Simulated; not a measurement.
Reactions of BH7OSi2, SMILES `[SiH3]BO[SiH3]`.

Calculated with an electronic-structure code (gas phase, PBE0-D4/def2-TZVP geometries, no zero-point term in ΔE). CCSD(T)/CBS is the MP2 limit (def2-TZVPP, def2-QZVPP) plus CCSD(T) − MP2 in def2-TZVPP, frozen cores. This one scheme is used for every species. Functionals use def2-TZVPP. For As, Se outer-core shells are correlated without core-valence functions, which leaves a few kJ/mol of doubt a bond. Scalar relativity is left out up to krypton. Each species was taken in one conformer, which may not be the lowest.

| reaction | MP2/CBS(def2) (kJ/mol) | PBE-D4 (kJ/mol) | CCSD(T)/CBS(def2) (kJ/mol) |
| --- | --- | --- | --- |
| `[SiH3]BO[SiH3]` + `C[SiH3]` → `C[SiH2]BO[SiH3]` + SiH₄ | 3 | 4 | 3 |
| `[SiH3]BO[SiH3]` + `CN[SiH3]` → `CN([SiH3])B[SiH3]` + silanol | -16 | -16 | -13 |
| `[SiH3]BO[SiH3]` + `C1[SiH2][AsH]1` → `[SiH3][As]1C[SiH2]1` + `OB[SiH3]` | 36 | 22 | 40 |
| `[SiH3]BO[SiH3]` + `C1=CN1` → `[SiH3]C1=CN1` + `BO[SiH3]` | -64 | -45 | -54 |
| `[SiH3]BO[SiH3]` + ethanol → `CC(O)[SiH3]` + `OB[SiH3]` | 104 | 87 | 102 |
| `[SiH3]BO[SiH3]` + `ClB[SeH]` → `[SiH3][Se]BCl` + `BO[SiH3]` | -94 | -69 | -81 |
| `[SiH3]BO[SiH3]` + `[OH][Al]([Cl])[Cl]` → `[SiH3][O][Al]([Cl])[Cl]` + `BO[SiH3]` | -139 | -103 | -130 |
| `[SiH3]BO[SiH3]` + `C[SiH2][AlH][OH]` → `C[SiH2][AlH][O][SiH3]` + `BO[SiH3]` | -139 | -106 | -131 |

Largest T1 diagnostic: 0.014, for `OB[SiH3]`.

Wall-clock times of runs on species here (5 to 15 atoms): PBE-D4/def2-TZVPP single point (21 runs), 0.6 to 4.6 s each on 2 to 4 threads; PBE0-D4/def2-TZVP vibrational analysis (17 runs), 9 s to 3.1 min each on 2 to 4 threads, plus one NVIDIA H100 GPU for one of the runs. They ran on various AMD EPYC, Arm Neoverse and Intel Xeon processors (where recorded). Some hosts and some GPUs were shared with other jobs. The program was a development build.
